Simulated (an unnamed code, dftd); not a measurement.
Species: C$_{2}$H$_{5}$F, charge 0, singlet. C2H5F (fluoroethane, SMILES CCF).
B3LYP-D3(BJ)/def2-TZVP minimum from the unnamed code:
```xyz
8

C      1.1749    -0.1488     0.2623
C     -0.3123    -0.4021     0.2278
F     -0.9475     0.5899    -0.5283
H      1.6692    -0.9237     0.8528
H      1.5927    -0.1644    -0.7450
H      1.3912     0.8196     0.7152
H     -0.7514    -0.3742     1.2278
H     -0.5492    -1.3616    -0.2375
```
Charge 0, spin multiplicity 1.

Quantity: enthalpy of formation at 298 K (by atomisation, with harmonic B3LYP-D3(BJ) thermal terms and the atoms' measured values of the G2/97 table; no spin-orbit terms), in kcal/mol. Open shells are spin-unrestricted; no spin-orbit coupling. Cores are frozen in correlated methods. Rows without X2C or -DK are non-relativistic. CBS(X,Y): correlation extrapolated as X^-3, Hartree-Fock from the larger set (Q,5: extrapolated as (X+1)exp(-9√X)). A bracket is a step between two methods taken in the basis named. The functionals are non-relativistic, so their misses hold any scalar relativity. Double hybrids freeze cores in their MP2 part. 'core' is core correlation in cc-pwCVTZ, 'X2C' scalar relativity in cc-pVTZ-DK, both at CCSD(T). For partners of very few electrons the exact lower level stands in for a higher one.

Measured: -65.1 kcal/mol, -272.5 kJ/mol (Active Thermochemical Tables 1.112 (ions: stationary electron), as tabulated in the package chemicals); atomic spin-orbit terms, which the calculations lack, would raise the computed values.

```tsv
level	program	enthalpy of formation at 298 K (kcal/mol)	error against that value
HF/cc-pVDZ	unnamed code	125.3	190.4
r2SCANh-D4/def2-TZVPD	unnamed code + dftd4	-61.2	3.9
CAM-B3LYP/def2-TZVPD	unnamed code	-67.4	-2.3
B2PLYP-D3(BJ)/def2-TZVPD	unnamed code + dftd3	-58.3	6.8
MP2/cc-pVDZ	unnamed code	-19.9	45.2
MP2/CBS(cc-pVQZ,cc-pV5Z)	unnamed code	-73.3	-8.2
CCSD/cc-pVTZ	unnamed code	-40.9	24.2
CCSDT(Q)/cc-pVDZ	unnamed code	-14.3	50.8
CCSD(T)/CBS(cc-pVQZ,cc-pV5Z) + [CCSDT(Q) - CCSD(T)]/cc-pVDZ + core + X2C	unnamed code	-66.1	-1.0
```
